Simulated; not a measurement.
Coupled-cluster run, `CC[As]([SiH3])C(C)C`.

```yaml
crystal:
  periodic: [false, false, false]
  atoms:
    - {symbol: C, position_ang: [-0.832436, -2.638378, -1.437966]}
    - {symbol: C, position_ang: [-0.166019, -1.866386, -0.313287]}
    - {symbol: As, position_ang: [0.572909, -0.139027, -0.950395]}
    - {symbol: Si, position_ang: [-1.494754, 0.985771, -1.149760]}
    - {symbol: C, position_ang: [1.195855, 0.633719, 0.784284]}
    - {symbol: C, position_ang: [0.153472, 0.727928, 1.881512]}
    - {symbol: C, position_ang: [1.848356, 1.978901, 0.510807]}
    - {symbol: H, position_ang: [-1.706234, -2.108156, -1.826431]}
    - {symbol: H, position_ang: [-1.172294, -3.619049, -1.094086]}
    - {symbol: H, position_ang: [-0.147851, -2.797011, -2.274649]}
    - {symbol: H, position_ang: [0.686605, -2.423461, 0.085098]}
    - {symbol: H, position_ang: [-0.863198, -1.697378, 0.509442]}
    - {symbol: H, position_ang: [-1.293370, 2.455138, -1.017068]}
    - {symbol: H, position_ang: [-2.065092, 0.720220, -2.497920]}
    - {symbol: H, position_ang: [-2.496774, 0.550688, -0.134735]}
    - {symbol: H, position_ang: [1.972298, -0.077122, 1.090745]}
    - {symbol: H, position_ang: [-0.627426, 1.450213, 1.625788]}
    - {symbol: H, position_ang: [0.613447, 1.067951, 2.816174]}
    - {symbol: H, position_ang: [-0.329967, -0.229464, 2.083433]}
    - {symbol: H, position_ang: [2.630144, 1.904421, -0.248257]}
    - {symbol: H, position_ang: [2.299771, 2.380262, 1.423851]}
    - {symbol: H, position_ang: [1.113260, 2.710221, 0.162021]}
basis:
  gaussian: {orbitals: def2-TZVPP}
correlation: {method: ccsd_t}
output: {orbitals: {seedname: orbitals}}
```

```sh
$ dft run in.yaml --threads 4 --pin off --events-out ev --progress --plain --max-ram 66560MiB --backend cuda --devices 0, --max-vram 37GiB
```

Output of the program, abridged:

```
Functional definition: HF
2642 factors; integrals over basis functions are off by at most 9.2e-4 eV
mean field evaluation 1: about -74043.7673 eV, gradient 4.4e1 eV
mean field evaluation 2: about -74044.1201 eV, gradient 4.4e1 eV
mean field evaluation 4: about -74049.8805 eV, gradient 5.4e0 eV
mean field evaluation 8: about -74049.9910 eV, gradient 3.1e-1 eV
mean field evaluation 16: about -74049.9915 eV, gradient 9.9e-7 eV
mean field -74049.99154115 eV, -2721.2869962503 hartree, gradient 9.9e-7 eV, S^2 0.000000; 0 other end points of the search recorded, 0 dependent functions left out
19 core orbitals not correlated: weight in the atoms' cores, before any rotation towards them, 1.000 or more for the frozen orbitals, at most 0.000 for the correlated occupied ones
reference -74049.99154115 eV, -2721.2869962503 hartree; 27, 27 occupied and 409, 409 virtual orbitals, 2642 factors
second order -35.32475105 eV of doubles, -0.00000000 eV of singles
cycle   1  -36.36810442 eV  change    -1.0e0 eV  update   1.3e-1
cycle   2  -37.34617838 eV  change   -9.8e-1 eV  update   3.6e-2
cycle   3  -37.48174741 eV  change   -1.4e-1 eV  update   1.5e-2
cycle   4  -37.47217998 eV  change    9.6e-3 eV  update   3.9e-3
cycle   5  -37.47243711 eV  change   -2.6e-4 eV  update   1.6e-3
cycle   6  -37.47207844 eV  change    3.6e-4 eV  update   5.2e-4
cycle   7  -37.47180988 eV  change    2.7e-4 eV  update   1.7e-4
cycle   8  -37.47183868 eV  change   -2.9e-5 eV  update   6.4e-5
perturbative correction -1.51126865 eV, -0.0555380985 hartree
Total energy: -74088.97464848 eV, -2722.7195990209 hartree
```

Hardware: 4 threads of an AMD EPYC 7R13 on a shared host and a share of an NVIDIA H100 80 GB. Wall time 44 s, peak host memory 0.9 GiB.

The correlation energy is -38.983 eV, 3.9 % of it from (T); the T1 diagnostic reads 0.0104.
